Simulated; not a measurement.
Program: an electronic-structure code. Geometries: PBE0-D4/def2-TZVP. ΔE: electronic, gas phase. CCSD(T)/CBS is the MP2 limit (def2-TZVPP, def2-QZVPP) plus CCSD(T) − MP2 in def2-TZVPP, frozen cores. This one scheme is used for every species. DFT in def2-TZVPP. One conformer a species, not always the lowest.

Consider the hydrogenolysis of a B–O bond: `C[SiH]([SiH3])BO` + H₂ → `B[SiH](C)[SiH3]` + H₂O.

| level | ΔE (kJ/mol) |
| --- | --- |
| PBE0-D4 | 120.6 |
| CAM-B3LYP-D4 | 126.7 |
| ωB97M-V | 124.3 |
| B2PLYP | 123.2 |
| PBE0 | 118.5 |
| CAM-B3LYP | 124.5 |
| MP2/def2-TZVPP | 125.1 |
| MP2/CBS(def2) | 122.3 |

(1) What does CCSD(T)/CBS give? (Estimate.)

Largest T1 diagnostic among the species: 0.014.

Results:

(1) The program gave: +118.2 kJ/mol. The listed levels differ from it by 2.4, 8.5, 6.1, 5.0, 0.3, 6.3, 6.9, 4.1 kJ/mol.

At CCSD(T), def2-SVP lies +25.4 kJ/mol from the extrapolated value and def2-TZVPP +2.8 kJ/mol. Leaving LDA and LC-ωPBE aside and taking each functional with its dispersion term where it has one, the values, not all of them listed here, spread over 9.1 kJ/mol, from PBE-QIDH to BLYP-D4. LDA lies +10.6 kJ/mol from PBE without D4. From r2SCAN to r2SCAN0 (25 % exact exchange), in def2-TZVPP and without D4, ΔE moves by −4.2 kJ/mol.

CCSD(T)/CBS has its own doubt, a few kJ/mol and more with outer-core shells, so smaller differences from it don't rank the levels.

Wall-clock times of runs on species here (2 to 14 atoms): CCSD(T)/def2-QZVPP single point (2 runs), 0.15 to 1.4 s each on 2 threads; PBE0-D4/def2-TZVP vibrational analysis (4 runs), 0.15 s to 2.6 min each on 2 to 4 threads. They ran on Arm Neoverse V1 or Intel Xeon 6975P-C (where recorded). Some hosts were shared with other jobs. The program was a development build.
